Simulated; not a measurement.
A structure relaxed at PBE-D4/def2-TZVP, charge 0, singlet:

Cartesian coordinates in Å:
```
Si 1.503 -0.426 0.664
Si -1.504 0.424 -0.663
C -0.199 0.286 0.634
C 0.199 -0.285 -0.634
```

Task: Give its formula and point group.

Result: the cluster Si₂C₂. Point group D2h (tolerance 0.1 Å).

Task: Summarise the bond lengths by kind (pairs closer than 1.2 times the sum of covalent radii, bridged metal pairs left out).

Result: 4 × C–Si 1.85 Å; 1 × C–C 1.45 Å.

The structure comes from a short search, and lower isomers may exist.

Timing: the PBE-D4/def2-TZVP relaxation behind this (4 atoms in its input) took 1.5 s on 4 threads of Arm Neoverse V2. The host was shared, so the time is rough. The program was a development build.
